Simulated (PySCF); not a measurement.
Polarisability and C₆ of Po⁺ (polonium, charge +1)

[Xe] 4f14 5d10 6s2 6p3, high-spin 4S determinant. Computed with PySCF 2.14 in aug-cc-pV5Z-PP with ECP60MDF (8s8p6d4f3g2h, 139 functions), with scalar relativity through the core potential. Coupled (time-dependent) response in atomic units; α is the mean over directions.

```json
{"method": "BP86", "mean α (bohr³)": "25.89", "C₆ (like pair)": "249.8", "S(−4)": "142.8"}
```

S(−4) is the Cauchy moment in α(ω) = α(0) + S(−4) ω² + …

α(iu) at BP86:

| u (hartree) | α(iu) (bohr³) |
| --- | --- |
| 0 | 25.89 |
| 0.0500 | 25.54 |
| 0.100 | 24.55 |
| 0.200 | 21.42 |
| 0.300 | 17.91 |
| 0.500 | 12.30 |
| 0.750 | 8.186 |
| 1.00 | 5.906 |
| 1.50 | 3.630 |
| 2.00 | 2.530 |
| 3.00 | 1.466 |
| 5.00 | 0.6727 |

A single London oscillator, α(iu) = α/(1 + u²/ω²), gives C₆ = (3/4) ω α². Matching the computed C₆ needs ω = 4 × 249.8 / (3 × 25.89²) = 0.497 hartree.

For an ion, C₆ is the dispersion term alone; charge-induced terms of lower order in 1/R come first.

Energies and moments cover only the electrons outside the core potential. Spin-orbit coupling, which splits the p, d and f shells strongly at this Z, is absent. Spin-orbit coupling is strong in this species (close to jj coupling), so the high-spin LS determinant is a model state, not a physical level.

Run time: the PySCF run behind this took 15 s of wall time on 2 threads of Arm Neoverse V1. The host was shared with other jobs, which can slow a run. Work shared with other runs, such as the integrals, isn't counted.
